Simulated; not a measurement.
Reactions of BrHSSi (`S[Si]Br`).

Isolated molecules relaxed with PBE0-D4/def2-TZVP; ΔE leaves out vibrations. CCSD(T)/CBS is the MP2 limit (def2-TZVPP, def2-QZVPP) plus CCSD(T) − MP2 in def2-TZVPP, frozen cores. This one scheme is used for every species. DFT in def2-TZVPP. For Br outer-core shells are correlated without core-valence functions, which leaves a few kJ/mol of doubt a bond. Scalar relativity is left out up to krypton. One conformer a species, not always the lowest.

```csv
reaction,CCSD(T)/CBS(def2) (eV)
`S[Si]Br` + `[SiH3]N[SiH3]` → `[SiH3]N([SiH3])[Si]Br` + H₂S,-0.12
`S[Si]Br` + CH₄ → `C[Si]S` + HBr,?
`S[Si]Br` + CH₃SH → `CS[Si]S` + HBr,0.28
`S[Si]Br` + NH₃ → `N[Si]Br` + H₂S,-0.07
```

Question: Fill in the missing values. (Best estimate.)

Answer: the program gave: `S[Si]Br` + CH₄ → `C[Si]S` + HBr: +1.43 eV.

Largest T1 diagnostic: 0.015, for `CS[Si]S`.

Wall-clock times of runs on species here: PBE0-D4/def2-TZVP vibrational analysis (10 runs), 1.7 s to 2.8 min each. They ran on 2 to 4 threads of various AMD EPYC, Arm Neoverse and Intel Xeon processors (where recorded), plus one NVIDIA H100 GPU for one of the runs. Some shared hosts and GPUs; development build.
